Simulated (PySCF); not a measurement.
An unknown is described by computed data only.

Formula: C5H10OSi.

- Polarisability: 95.0 au [wB97X-D/def2-SVPD]
- 13C NMR: chemical shifts (computed TMS as zero) by class: 160.1 (1 C), 146.1 (1 C), 132.6 (1 C), 129.7 (1 C), 52.8 (1 C) ppm [GIAO PBE0/pcSseg-1]
- Rotational structure: rotational constants A, B, C: 3.094, 1.389, 1.084 GHz [GFN2-xTB]
- UV, first state: lowest singlet excitation: 5.49 eV (226 nm, f = 0.635) [TDDFT wB97X-D/def2-SVPD]
- Triplet: lowest triplet excitation (Tamm–Dancoff): 3.16 eV [TDA wB97X-D/def2-SVPD]
- Dipole: 1.53 D [wB97X-D/def2-SVPD]

The electronic properties come from PySCF, for the isolated species, density fitting. Levels stand in brackets. One conformer (not necessarily the lowest) at the GFN2-xTB geometry, without solvent, vibrations or thermal averaging. Each NMR value is the plain mean over a class of atoms that symmetry, rotation or inversion makes alike.

Question: Give a SMILES that accounts for the data.

Answer: Numbering: `[CH2:1]=[CH:2]/[CH:3]=[CH:4]\[SiH2:5][O:6][CH3:7]`. Its formula, C5H10OSi, gives 2 degrees of unsaturation: 0 rings and 2 π bonds in the structure found. 5 carbons fall into 5 classes; from least to most shielded: alkene CH carbon [C3] (160.1 ppm), alkene CH carbon [C2] (146.1 ppm), alkene CH carbon [C4] (132.6 ppm), terminal =CH2 carbon [C1] (129.7 ppm), methoxy carbon [C7] (52.8 ppm). The optimised geometry has point group C1 and is an asymmetric top. Structure: `C=C/C=C\[SiH2]OC`. Computed isomers that give other values at the same levels: `C=CC/C=C/O[SiH3]` (rotational constant A: 7.994 GHz; this holds for the one conformer computed); `CC1=CC[Si@]1(C)O` (13C chemical shifts (computed TMS as zero) by class: 163.0 (1 C), 151.2 (1 C), 30.0 (1 C), 21.1 (1 C), -2.0 (1 C) ppm); `[SiH3]OC[C@]12C[C@H]1C2` (13C chemical shifts (computed TMS as zero) by class: 69.8 (1 C), 34.1 (2 C), 14.5 (1 C), 4.6 (1 C) ppm). The assignments are read from this structure; whether some other isomer fits the data as well wasn't checked.

Conformer computed: `[CH2:1]=[CH:2]/[CH:3]=[CH:4]\[SiH2:5][O:6][CH3:7]`: C1–C2–C3–C4 -178°, C3–C4–Si5–O6 39°, C4–Si5–O6–C7 53°.

Timing: 5 timed runs behind this (inputs of 17 atoms) took 24 to 92 s of wall time each (median 46 s), on one thread of Arm Neoverse N1 or Arm Neoverse V1 (where recorded). For example: PBE0/pcSseg-1 NMR shielding (3 runs), 24 to 46 s each; TDDFT wB97X-D/def2-SVPD, 92 s. The times give a sense of scale, and aren't a controlled comparison. Some hosts were shared with other jobs, which can slow a run.
